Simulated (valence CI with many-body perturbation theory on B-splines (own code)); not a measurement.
## Which ion has this spectrum?

A relativistic CI+MBPT calculation for an atom or ion with 39 electrons gives these levels (cm⁻¹):

| J | Parity | E | g |
| --- | --- | --- | --- |
| 3/2 | even | 0 | 0.77 |
| 5/2 | even | 1359828 | 1.06 |
| 3/2 | even | 1390085 | 1.14 |
| 9/2 | even | 1417709 | 1.01 |
| 7/2 | even | 1423179 | 1.02 |
| 1/2 | even | 1423246 | 1.75 |
| 5/2 | even | 1566847 | 1.18 |
| 7/2 | even | 2768637 | 1.14 |
| 9/2 | even | 2801058 | 1.12 |
| 3/2 | even | 2825834 | 1.08 |
| 5/2 | even | 2843480 | 1.34 |
| 1/2 | even | 2844214 | 1.56 |
| 11/2 | even | 2853952 | 1.08 |
| 7/2 | even | 2902359 | 1.06 |

The energies are calculated, and their last digits are not significant.

(1) Which is it?
A. Fl75+
B. Ts78+
C. Lv77+
D. Mc76+

Answers

(1) A. Fl75+, ground level (4d3/2^3) J=3/2.

The calculation behind this took 27 s on one thread of Intel Xeon at 2.3 GHz. The host was shared with other jobs, which can slow a run.
